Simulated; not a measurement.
All-electron atom: Ni2+ in [Ar] 3d7 4p1 (not the ground configuration). All-electron calculation, scalar-relativistic Kohn-Sham, PBE, spin-polarised, spherical densities, finite nucleus; open shells are filled with parallel spins first; Fermi nuclear charge, rms radius 3.7757 fm. Program: a radial shooting solver on a logarithmic mesh with Libxc functionals.

Unscreened Slater integrals over Kohn-Sham orbitals (hartree). They are taken over the spin-up orbitals.

F0(4p,4p): 0.34250
F2(4p,4p): 0.18209
F0(4p,3d): 0.43899
F2(4p,3d): 0.099251
G1(4p,3d): 0.040334
G3(4p,3d): 0.034669
F0(4p,3p): 0.44511
F2(4p,3p): 0.084263
G0(4p,3p): 0.021348
G2(4p,3p): 0.024537
F0(4p,3s): 0.44654
G1(4p,3s): 0.024372
F0(3d,3d): 1.0281
F2(3d,3d): 0.47727
F4(3d,3d): 0.29723
F0(3d,3p): 1.0935
F2(3d,3p): 0.51788
G1(3d,3p): 0.63933
G3(3d,3p): 0.38885
F0(3d,3s): 1.1150
G2(3d,3s): 0.48636
F0(3p,3p): 1.1758
F2(3p,3p): 0.58814
F0(3p,3s): 1.1997
G1(3p,3s): 0.79455
F0(3s,3s): 1.2258

Derived for the open shells (J is the average intra-shell exchange parameter used in DFT+U). 3d: Racah B = F2/49 - 5 F4/441 = 0.006370 hartree, C = 35 F4/441 = 0.02359 hartree, C/B = 3.70, F4/F2 = 0.623, J = (F2 + F4)/14 = 0.05532 hartree. 4p: J = F2/5 = 0.03642 hartree.

Timing: the calculation behind this needed 0.22 s (wall time) on one thread (processor not recorded).
